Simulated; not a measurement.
Coupled-cluster diagnostics for the cluster OsO₂ (the lowest singlet isomer of a short search).

Geometry of the singlet (r2SCAN-D4/def2-TZVP):

Cartesian coordinates in Å:
```
Os -0.042 0.504 -0.209
O 0.732 -0.691 -1.100
O -0.690 0.187 1.309
```

In the def2 sets Os takes a core potential; there is no spin–orbit coupling. Correlated methods freeze 2 core orbitals; core or outer-core shells of Os are correlated, in sets that lack core-valence functions. The structure comes from a short search, and lower isomers may exist.

Geometry of the charge 0 triplet (r2SCAN-D4/def2-TZVP):

Cartesian coordinates in Å:
```
Os -0.454 0.042 0.018
O 0.080 -1.169 -1.038
O 0.373 1.128 1.020
```

Geometry of the charge 0 quintet (r2SCAN-D4/def2-TZVP):

```xyz
3

Os    0.462   -0.001    0.385
O     0.712   -0.120   -1.326
O    -1.175    0.121    0.941
```

Task: Estimate the CCSD(T) correlation energy, the shares of MP2 and (T), T1 and the reference's ⟨S²⟩ for: charge 0, singlet, own geometry in def2-TZVPP; charge 0, singlet, own geometry in def2-TZVPD; charge 0, triplet, own geometry in def2-TZVPP; charge 0, quintet, own geometry in def2-TZVPP; charge 1, doublet, vertical in def2-TZVPP; charge -1, doublet, vertical in def2-TZVPD; and the rough time on 4 threads of AMD EPYC 7R43 on a shared host.

Result: 
```json
{"state": "charge 0, singlet, own geometry", "basis": "def2-TZVPP", "correlation (eV)": "-29.422", "MP2 share (%)": "101.9", "(T) share (%)": "6.6", "T1": "0.042", "⟨S²⟩ (pure)": "0.00 (0.00)", "wall time": "15 s", "remarks": "restricted SCF unstable"}
{"state": "charge 0, singlet, own geometry", "basis": "def2-TZVPD", "correlation (eV)": "-26.518", "MP2 share (%)": "102.6", "(T) share (%)": "6.7", "T1": "0.048", "⟨S²⟩ (pure)": "0.00 (0.00)", "wall time": "15 s", "remarks": "restricted SCF unstable"}
{"state": "charge 0, triplet, own geometry", "basis": "def2-TZVPP", "correlation (eV)": "-27.813", "MP2 share (%)": "96.7", "(T) share (%)": "5.8", "T1": "0.065", "⟨S²⟩ (pure)": "2.68 (2.00)", "wall time": "34 s", "remarks": "flagged by the program, large T1, spin-contaminated"}
{"state": "charge 0, quintet, own geometry", "basis": "def2-TZVPP", "correlation (eV)": "-27.451", "MP2 share (%)": "99.9", "(T) share (%)": "5.6", "T1": "0.037", "⟨S²⟩ (pure)": "6.08 (6.00)", "wall time": "30 s", "remarks": "–"}
{"state": "charge 1, doublet, vertical", "basis": "def2-TZVPP", "correlation (eV)": "-27.784", "MP2 share (%)": "88.3", "(T) share (%)": "6.4", "T1": "0.146", "⟨S²⟩ (pure)": "2.17 (0.75)", "wall time": "32 s", "remarks": "flagged by the program, large T1, spin-contaminated"}
{"state": "charge -1, doublet, vertical", "basis": "def2-TZVPD", "correlation (eV)": "-26.119", "MP2 share (%)": "100.8", "(T) share (%)": "5.8", "T1": "0.051", "⟨S²⟩ (pure)": "1.19 (0.75)", "wall time": "47 s", "remarks": "large T1, spin-contaminated"}
```
Customary marks for T1 are 0.02 (closed shells), 0.045 (open shells) and about 0.05 (3d metals). T1 exceeds 0.02 in 6 of 6 rows and 0.045 in 4; the higher it lies, the less the single-reference result can be trusted.
